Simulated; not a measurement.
## Which is lower?

Two relaxed structures of C$_{2}$H$_{5}$NSi, singlet (PBE0-D4/def2-TZVP; forces vanish, vibrations not checked).

A:

```json
{"atom": "N1", "x (Å)": "-1.0760", "y (Å)": "1.0737", "z (Å)": "-1.8991"}
{"atom": "Si2", "x (Å)": "-0.3484", "y (Å)": "0.3935", "z (Å)": "-0.6592"}
{"atom": "C3", "x (Å)": "0.8872", "y (Å)": "0.0681", "z (Å)": "0.6324"}
{"atom": "C4", "x (Å)": "-0.3904", "y (Å)": "-0.9103", "z (Å)": "0.5832"}
{"atom": "H5", "x (Å)": "-0.6531", "y (Å)": "1.8761", "z (Å)": "-2.3491"}
{"atom": "H6", "x (Å)": "1.8386", "y (Å)": "-0.4032", "z (Å)": "0.3993"}
{"atom": "H7", "x (Å)": "0.9564", "y (Å)": "0.6925", "z (Å)": "1.5194"}
{"atom": "H8", "x (Å)": "-0.1666", "y (Å)": "-1.9425", "z (Å)": "0.3266"}
{"atom": "H9", "x (Å)": "-1.0478", "y (Å)": "-0.8478", "z (Å)": "1.4465"}
```

B:

N1  (-0.314, 1.434, -2.359)
Si2  (-0.263, 0.858, -0.884)
C3  (0.224, -0.081, 0.445)
C4  (-0.442, -1.318, 0.977)
H5  (-0.945, 2.175, -2.633)
H6  (-1.163, -1.740, 0.274)
H7  (0.935, 0.429, 1.092)
H8  (0.313, -2.090, 1.163)
H9  (-0.965, -1.140, 1.921)
(Å)

Basis: def2-TZVPP; cores frozen in the correlated methods. B3LYP uses VWN-RPA correlation.

Q: Which structure is lower at CCSD(T), and by how much? (To be estimated.)

A: The calculation gives: A, by 12.32 kcal/mol (electronic energy, against the other). By their contacts, A is C₂H₅NSi (N=[Si]1CC1) and B is C₂H₅NSi (CC=[Si]=N).

All methods give the same order:

```tsv
method	E(B) − E(A) (kcal/mol)
PBE-D4	12.16
r2SCAN-D4	13.48
PBE0-D4	14.64
B3LYP-D4	11.32
wB97M-V	14.70
HF	14.65
MP2	13.02
CCSD	13.27
CCSD(T)	12.32
```

No T1 diagnostic of these runs exceeds 0.018. The restricted Hartree–Fock reference is unstable towards an unrestricted one at one or more of these structures.

For scale, one of the runs: CCSD(T)/def2-TZVPP, 205 basis functions, launched by `dft run in.yaml --threads 2 --pin off --events-out ev --progress --plain --max-ram 4352MiB`. Time: 55 s of wall clock on 2 CPU threads of an Arm Neoverse V2; the host was shared. Peak host memory: 2.6 GiB.
